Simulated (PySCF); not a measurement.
C₂H₅FO₂Si, SMILES C[Si@H](F)C(=O)O. Atoms are numbered in the order given.

```xyz
11

C     -1.8597    -0.5423     0.8870
Si    -0.6300     0.5537     0.0092
F     -1.0099     0.6933    -1.5828
C      1.1049    -0.2458     0.2457
O      1.4986    -0.4966     1.3742
O      1.8292    -0.5004    -0.8667
H     -2.8615    -0.0728     0.9444
H     -1.9557    -1.5164     0.3668
H     -1.4948    -0.7327     1.9168
H     -0.5486     1.9355     0.5853
H      2.6766    -0.9000    -0.5539
```
Charge 0, spin multiplicity 1.

Geometry optimised at PBE-D3(BJ)/def2-SVP. The structure was generated by enumeration; whether it is a known compound was not checked. The values are those of a single conformer.

Two levels are set side by side: PBE/pcSseg-1 (PySCF) and B3LYP/pcSseg-1 (PySCF). GIAO shifts against CFCl3 (¹⁹F), H2O (¹⁷O), TMS (²⁹Si), TMS (¹H), TMS (¹³C) at the same level; non-relativistic, no solvent, atoms listed together averaged. Differences are taken from unrounded values.

| quantity | PBE |
|---|---|
| δ(¹³C) of C1 (ppm) | 1.4 |
| δ(²⁹Si) of Si2 (ppm) | -4.4 |
| δ(¹⁹F) of F3 (ppm) | -217.0 |
| δ(¹³C) of C4 (ppm) | 187.5 |
| δ(¹⁷O) of O5 (ppm) | 501.7 |
| δ(¹⁷O) of O6 (ppm) | 266.2 |
| δ(¹H) of H10 (ppm) | 5.69 |
| δ(¹H) of H11 (ppm) | 7.01 |

Q: These are the PBE values. What does B3LYP give? (The exact figures need the calculation; the answer reports its results.)

A: 
```
quantity               B3LYP  PBE minus B3LYP
--------------------  ------  ---------------
δ(¹³C) of C1 (ppm)       1.1              0.3
δ(²⁹Si) of Si2 (ppm)    -8.6              4.2
δ(¹⁹F) of F3 (ppm)    -199.7            -17.3
δ(¹³C) of C4 (ppm)     194.0             -6.6
δ(¹⁷O) of O5 (ppm)     515.7            -14.1
δ(¹⁷O) of O6 (ppm)     256.6              9.5
δ(¹H) of H10 (ppm)      5.41             0.28
δ(¹H) of H11 (ppm)      7.08            -0.07
```

Rough cost on one machine, each run with all the roots and properties that it gave: B3LYP against PBE within a factor of 2.
